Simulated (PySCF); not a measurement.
Work out the structure from these simulated measurements.

Formula: C4H3F3N2S.

| Property | Result |
| --- | --- |
| Triplet | lowest triplet excitation (Tamm–Dancoff): 3.50 eV [TDA B3LYP/def2-SVPD] |
| Polarisability | 83.2 au [B3LYP/def2-SVPD] |
| NMR, other nuclei | isotropic shieldings of nuclei other than C and H, by class: -21 (1 N), 182 (1 N), 259 (3 F), 284 (1 S) ppm [GIAO CAM-B3LYP/pcSseg-1] |
| Rotational structure | rotational constants A, B, C: 2.379, 0.745, 0.629 GHz [PBE0-D3(BJ)/def2-SVP] |
| Valence photoelectron | vertical ionisation energy: 8.65 eV [ΔSCF B3LYP/def2-SVPD] |
| 13C NMR | chemical shifts (computed TMS as zero) by class: 178.5 (1 C), 151.6 (1 C), 127.3 (1 C), 119.2 (1 C) ppm [GIAO CAM-B3LYP/pcSseg-1] |

The electronic properties come from PySCF, for the isolated species, density fitting. Levels stand in brackets. Isolated species at its PBE0-D3(BJ)/def2-SVP geometry, gas phase. Each NMR value is the plain mean over a class of atoms that symmetry, rotation or inversion makes alike.

Problem. What is the compound? Reason from the data.

Solution. Numbering: `[NH2:1][c:2]1[n:3][c:4]([C:5]([F:6])([F:7])[F:8])[cH:9][s:10]1`. Its formula, C4H3F3N2S, gives 3 degrees of unsaturation: 1 ring and 2 π bonds in the structure found (Kekulé form). 4 carbons fall into 4 classes; from least to most shielded: aromatic carbon bearing nitrogen [C2] (178.5 ppm), substituted aromatic carbon [C4] (151.6 ppm), CF3 carbon [C5] (127.3 ppm), aromatic CH next to a ring sulfur [C9] (119.2 ppm). The other shieldings belong to: -21 ppm, pyridine-type nitrogen [N3]; 182 ppm, aniline-type nitrogen [N1]; 259 ppm, fluorine of a CF3 group [F6/F7/F8]; 284 ppm, thiophene-type sulfur [S10]. The first electron is taken from the HOMO, whose largest Löwdin shares are 0.23 on the aniline-type nitrogen, 0.22 on the aromatic CH next to a ring sulfur, 0.15 on the substituted aromatic carbon and 0.11 on the pyridine-type nitrogen. By its constants the optimised geometry is an asymmetric top. Structure: `Nc1nc(C(F)(F)F)cs1`. The assignments are read from this structure; whether some other isomer fits the data as well wasn't checked.

The values belong to the conformer `[NH2:1][c:2]1[n:3][c:4]([C:5]([F:6])([F:7])[F:8])[cH:9][s:10]1`: N3–C4–C5–F6 59°, H–N1–C2–N3 13°, H–N1–C2–N3 159°.

Wall time of the runs with 13 atoms in the input: CAM-B3LYP/pcSseg-1 NMR shielding, 47 s; TDDFT B3LYP/def2-SVPD, 1.9 min; PBE0-D3(BJ)/def2-SVP geometry optimisation, 4.3 min. They ran on one thread (processor not recorded). This isn't a like-for-like benchmark.
